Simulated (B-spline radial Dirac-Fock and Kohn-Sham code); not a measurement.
**Two-hole binding energies of U⁺**

System: uranium as U⁺, [Rn] 5f3 7s2.

Method: Dirac-Fock energy differences between relaxed states, corrected for Breit and QED terms. Computed with a radial finite-basis atomic code. U is the two-hole binding energy less the two single-hole energies, the effective repulsion of the holes after relaxation. Each two-hole energy is an average over J within one jj subconfiguration.

```tsv
holes	E(a) (eV)	E(b) (eV)	E(ab) (eV)	U (eV)
1s⁻²	115606.3	115606.3	233236.0	2023.5
1s⁻¹ 2p3/2⁻¹	115606.3	17181.1	133234.2	446.8
1s⁻¹ 3d3/2⁻¹	115606.3	3744.2	119491.9	141.4
2s⁻²	21778.4	21778.4	43875.6	318.8
2p1/2⁻²	20962.8	20962.8	42350.1	424.4
2s⁻¹ 2p3/2⁻¹	21778.4	17181.1	39231.4	271.9
2p1/2⁻¹ 3s⁻¹	20962.8	5571.6	26665.7	131.3
2s⁻¹ 3p3/2⁻¹	21778.4	4324.3	26222.5	119.8
2s⁻¹ 3d3/2⁻¹	21778.4	3744.2	25659.4	136.7
2p3/2⁻¹ 3d3/2⁻¹	17181.1	3744.2	21063.7	138.5
4d3/2⁻²	799.5	799.5	1636.1	37.1
4f5/2⁻¹ 4f7/2⁻¹	405.3	394.6	838.6	38.7
4f7/2⁻²	394.6	394.6	?	?
5d5/2⁻²	112.3	112.3	242.0	17.3
```

Question: Give the missing two-hole energy and U.

Answer: E(ab) = 826.9 eV and U = 37.6 eV.
